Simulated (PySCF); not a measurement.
AlMe2(amdMe), C6H15AlN2.
Bonds: Al1–C2, Al1–C6, Al1–N10, Al1–N14, N10–C11, N10–C12, C12–C13, C12–N14, N14–C15. Hydrogens: H3, H4, H5 on C2; H7, H8, H9 on C6; H16, H17, H18 on C11; H19, H20, H21 on C13; H22, H23, H24 on C15.

The calculation used PBE0-D3(BJ)/def2-SVP geometry optimisation, gas phase (PySCF 2.14.0).

(1) Give the optimised bond lengths and angles.

## Answers

(1) 
| bond | length (bohr) |
| --- | --- |
| Al1–C2, Al1–C6 | 3.718 |
| Al1–N10, Al1–N14 | 3.701 |
| C2–H3 and 5 like bonds | 2.085 |
| N10–C11, N14–C15 | 2.704 |
| N10–C12, C12–N14 | 2.511 |
| C11–H16 and 5 like bonds | 2.086 |
| C12–C13 | 2.826 |
| C13–H19, C13–H20, C13–H21 | 2.077 |

Bonds in one row agree within 0.02 bohr and their mean is given. A selection of angles:
| angle | degrees |
| --- | --- |
| C2–Al1–C6 | 120.5 |
| C2–Al1–N10 | 114.8 |
| C2–Al1–N14 | 114.3 |
| N10–Al1–N14 | 68.1 |
| Al1–C2–H3 | 112.3 |
| H3–C2–H4 | 107.3 |
| H4–C2–H5 | 106.3 |
| Al1–N10–C11 | 145.3 |
| Al1–N10–C12 | 90.3 |
| C11–N10–C12 | 124.4 |
| N10–C11–H16 | 113.0 |
| N10–C11–H17 | 109.3 |
| H16–C11–H17 | 107.0 |
| N10–C12–C13 | 124.3 |
| N10–C12–N14 | 111.3 |
| C12–C13–H19 | 109.6 |
| C12–C13–H20 | 111.2 |
| H19–C13–H20 | 107.7 |
| H20–C13–H21 | 109.1 |

Dihedral angles: C2–Al1–N10–C11 73° (synclinal); C2–Al1–N14–C12 109° (anticlinal); Al1–N10–C12–C13 -178° (antiperiplanar); N10–C12–N14–Al1 0° (synperiplanar). The mirror-image conformer, all signs reversed, is as good.

N10 (nitrogen bonded to Al and 2 C) is planar (angles 145.3°, 124.4° and 90.3°, sum 360.0°, 0.01 Å off the plane of its three neighbours). Of the pairs four or more bonds apart, C15···H21 is among the closest relative to their van der Waals radii: 2.67 Å, 92 % of the sum of Bondi's values. Al1 (aluminium bonded to 2 C and 2 N) has angles from 68.1° to 120.5°. The C–N distances run from 1.328 Å (C12–N14) to 1.431 Å (N10–C11), a spread of 0.103 Å.

Point group: near Cs, missed by 0.17 Å at most; the miss may be what the optimiser left on a soft mode. PBE0-D3(BJ)/def2-SVP frequencies: not computed here. One conformer, not necessarily the lowest.

On an Intel Xeon Platinum 8488C with 2 threads, shared host with 96 logical CPUs at a one-minute load of 34, this took 2.1 min wall, 5.3 min CPU and 1.0 GiB of memory at its peak. This is the geometry optimisation.
